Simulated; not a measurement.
Values are calculated unless marked as measured or tabulated.
Ba3+, configuration [Kr] 4d10 5s2 5p5. Level of theory: Dirac Kohn-Sham, OLYP, spin-unpolarised, spherical densities, point nucleus; open shells are shared between the two j in proportion to 2j + 1 (a radial shooting solver on a logarithmic mesh with Libxc functionals).

Spin-orbit splittings of the eigenvalues, e(l+1/2) - e(l-1/2), with zeta = 2 splitting/(2l+1) and mean radii in bohr:

shell  occ.  splitting (eV)  zeta (eV)  <r> j=l-1/2  <r> j=l+1/2
2p        6           381.7      254.4      0.09193      0.09792
3p        6           73.87      49.25       0.2814       0.2933
3d       10           15.78      6.311       0.2641       0.2678
4p        6           15.43      10.29       0.6958       0.7229
4d       10           2.637      1.055       0.7914       0.8012
4f        0          0.2121    0.06059        1.274        1.285
5p        5           2.315      1.543        1.780        1.850
5d        0          0.2509     0.1003        2.516        2.545

Timing: the run behind this took 0.15 s of wall time on one thread (processor not recorded).
